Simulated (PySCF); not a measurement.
**Relativistic effects on the NMR shieldings of SMILES C[N+]#[C-]->[Pd]([C]#N)([C]#N)<-[C-]#[N+]C, C$_{6}$H$_{6}$N$_{4}$Pd**

Bonds: Pd1-C2, Pd1-C4, Pd1-C10, Pd1-C12, C2-N3, C4-N5, N5-C6, C10-N11, C12-N13, N13-C14. C6 carries H7, H8, H9; C14 carries H15, H16, H17.

Level of theory for the GIAO shieldings: PBE0/pcSseg-1 (x2c-TZVPall-2c with s functions decontracted on Pd), isolated molecule, finite nuclei, structure from PBE0-D3(BJ)/def2-SVP (PySCF integrals, density fitting).

Equivalent atoms are averaged.

Isotropic shieldings, spin-free X2C:
| atoms | σ (ppm) |
| --- | --- |
| Pd1 | 616 |
| N3/N11 | -100.6 |
| N5/N13 | 79.0 |
| C2/C10 | 54.0 |
| C4/C12 | 28.8 |
| C6/C14 | 156.6 |
| H7/H8/H9/H15/H16/H17 | 27.83 |

(1) What does spin–orbit coupling add to each value?

(2) How much does spin–orbit coupling lower the total energy, and what happens to the HOMO–LUMO gap?

Answers

(1) 
```
               atoms  place against the nearest atom past Zn  spin change  σ, full (ppm)
                 Pd1                                  itself         +674           1290
              N3/N11                            2 bonds away         +1.2          -99.4
              N5/N13                            2 bonds away         +1.6           80.6
              C2/C10                                  bonded        +13.9           68.0
              C4/C12                                  bonded        +13.1           41.9
              C6/C14                            3 bonds away         +0.6          157.2
H7/H8/H9/H15/H16/H17                            4 bonds away        -0.02          27.82
```

Spin change: spin–orbit X2C less spin-free X2C; at a heavy nucleus it also holds the spin-dependent field terms, which shield all compounds of the element alike (a few ppm at F already). Among H and C the largest spin change is at C2/C10 (bonded): shielded by 13.9 ppm, so its chemical shift falls against a spin-free estimate.

(2) With screened-nuclear spin–orbit coupling the energy falls by 13.0 eV, nearly all of it in the cores of the heavy atoms; the gap goes from 6.00 to 5.98 eV.

Of two timed runs behind this (inputs of 17 atoms), the shorter took 90 s of wall time and the longer 4.6 min, on one thread of AMD EPYC 9R45. The hosts were shared, so the times are rough.
